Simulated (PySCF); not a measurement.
A series of related molecules.

All values: PBE0/pcSseg-1 (PySCF) at GFN2-xTB geometries, gas phase, one conformer each.

(1) Rank by LUMO energy, lowest first.
A. `C=C1CCC[C@H]1[SiH3]`
B. `C#C[Si@@]1([SiH3])CCCC1=C`
C. `C=C1CCC[Si@]1([SiH3])OC`
D. `C=C1C=CC[Si@H]1[SiH3]`

(2) Rank by dipole moment, highest first.
A. `[CH2:1]=[C:2]1[CH2:3][CH2:4][CH2:5][Si@H:6]1[SiH3:7]` with C1–C2–C3–C4 -153°, C2–C3–C4–C5 -46°, C3–C4–C5–Si6 42°, C4–C5–Si6–Si7 -141°
B. `[CH:1]#[C:2][C@@H:3]1[CH2:4][CH2:5][Si@H:6]([SiH3:7])[C:8]1=[CH2:9]` with C2–C3–C4–C5 -71°, C3–C4–C5–Si6 -40°, C4–C5–Si6–Si7 136°, C5–Si6–C8–C9 -174°
C. `[CH2:1]=[C:2]1[CH2:3][CH2:4][CH2:5][S:6][Si@@H:7]1[SiH3:8]` with C1–C2–C3–C4 -117°, C2–C3–C4–C5 -70°, C3–C4–C5–S6 75°, C4–C5–S6–Si7 -59°

(3) Rank by HOMO energy, highest first.
A. `[Si@@]1(CCCC1=C)([SiH3])C#C`
B. `C=C1CCC[C@H]1[SiH3]`
C. `C=C1C=CC[Si@H]1[SiH3]`

## Answers

(1) D (-0.81 eV), C (-0.64 eV), B (-0.49 eV), A (0.17 eV).

(2) C (1.98 D), A (0.81 D), B (0.62 D).

(3) C (-6.54 eV), B (-6.73 eV), A (-7.37 eV).

All values together:

```csv
SMILES,change,formula,μ (D),HOMO (eV),LUMO (eV),lowest IAO charge (e),highest IAO charge (e),lowest Hirshfeld charge (e),highest Hirshfeld charge (e)
C=C1CCC[Si@H]1[SiH3],parent,C5H12Si2,0.81,-7.30,-0.37,-0.523 (C),+0.573 (Si),-0.160 (C),+0.267 (Si)
C=C1CCC[C@H]1[SiH3],Si replaced by C,C6H12Si,0.82,-6.73,0.17,-0.383 (C),+0.602 (Si),-0.129 (C),+0.309 (Si)
C=C1C=CC[Si@H]1[SiH3],C-C bond made double,C5H10Si2,0.61,-6.54,-0.81,-0.533 (C),+0.588 (Si),-0.161 (C),+0.276 (Si)
C#C[Si@@]1([SiH3])CCCC1=C,H on Si replaced by ethynyl,C7H12Si2,0.65,-7.37,-0.49,-0.522 (C),+0.733 (Si),-0.158 (C),+0.312 (Si)
C#C[C@@H]1CC[Si@H]([SiH3])C1=C,H on C replaced by ethynyl,C7H12Si2,0.62,-7.39,-0.56,-0.526 (C),+0.575 (Si),-0.161 (C),+0.267 (Si)
C=C1CCC[Si@]1([SiH3])OC,H on Si replaced by OCH3,C6H14OSi2,1.98,-7.27,-0.64,-0.630 (O),+0.962 (Si),-0.231 (O),+0.351 (Si)
C=C1CCCS[Si@@H]1[SiH3],S inserted into a C-Si bond,C5H12SSi2,1.98,-6.62,-0.44,-0.330 (C),+0.525 (Si),-0.114 (S),+0.236 (Si)
```

Conformers: `[CH2:1]=[C:2]1[CH2:3][CH2:4][CH2:5][Si@H:6]1[SiH3:7]` with C1–C2–C3–C4 -153°, C2–C3–C4–C5 -46°, C3–C4–C5–Si6 42°, C4–C5–Si6–Si7 -141°; `[CH2:1]=[C:2]1[CH2:3][CH2:4][CH2:5][C@H:6]1[SiH3:7]` with C1–C2–C3–C4 172°, C2–C3–C4–C5 29°, C3–C4–C5–C6 -38°, C4–C5–C6–Si7 -87°; `[CH:1]#[C:2][Si@@:3]1([SiH3:4])[CH2:5][CH2:6][CH2:7][C:8]1=[CH2:9]` with C2–Si3–C5–C6 88°, Si3–C5–C6–C7 41°, C5–C6–C7–C8 -47°, C6–C7–C8–C9 -150°; `[CH:1]#[C:2][C@@H:3]1[CH2:4][CH2:5][Si@H:6]([SiH3:7])[C:8]1=[CH2:9]` with C2–C3–C4–C5 -71°, C3–C4–C5–Si6 -40°, C4–C5–Si6–Si7 136°, C5–Si6–C8–C9 -174°; `[CH2:1]=[C:2]1[CH2:3][CH2:4][CH2:5][Si@:6]1([SiH3:7])[O:8][CH3:9]` with C5–Si6–O8–C9 -60°, C1–C2–C3–C4 155°, C2–C3–C4–C5 45°, C3–C4–C5–Si6 -43°, C4–C5–Si6–Si7 -101°; `[CH2:1]=[C:2]1[CH2:3][CH2:4][CH2:5][S:6][Si@@H:7]1[SiH3:8]` with C1–C2–C3–C4 -117°, C2–C3–C4–C5 -70°, C3–C4–C5–S6 75°, C4–C5–S6–Si7 -59°.

Q: Give the shifts from the parent, `C=C1CCC[Si@H]1[SiH3]`.

A: 
```
                        SMILES  change in μ (D)  change in HOMO (eV)  change in LUMO (eV)
           C=C1CCC[C@H]1[SiH3]            +0.01                +0.57                +0.54
         C=C1C=CC[Si@H]1[SiH3]            -0.20                +0.76                -0.44
     C#C[Si@@]1([SiH3])CCCC1=C            -0.16                -0.07                -0.12
C#C[C@@H]1CC[Si@H]([SiH3])C1=C            -0.19                -0.09                -0.19
       C=C1CCC[Si@]1([SiH3])OC            +1.17                +0.03                -0.27
        C=C1CCCS[Si@@H]1[SiH3]            +1.17                +0.68                -0.07
```

Run times: 7 timed runs behind this (PBE0/pcSseg-1 NMR shielding; inputs of 17 to 23 atoms) took 26 to 71 s of wall time each (median 47 s), on one thread of Arm Neoverse V2. The hosts were shared with other jobs, which can slow a run.
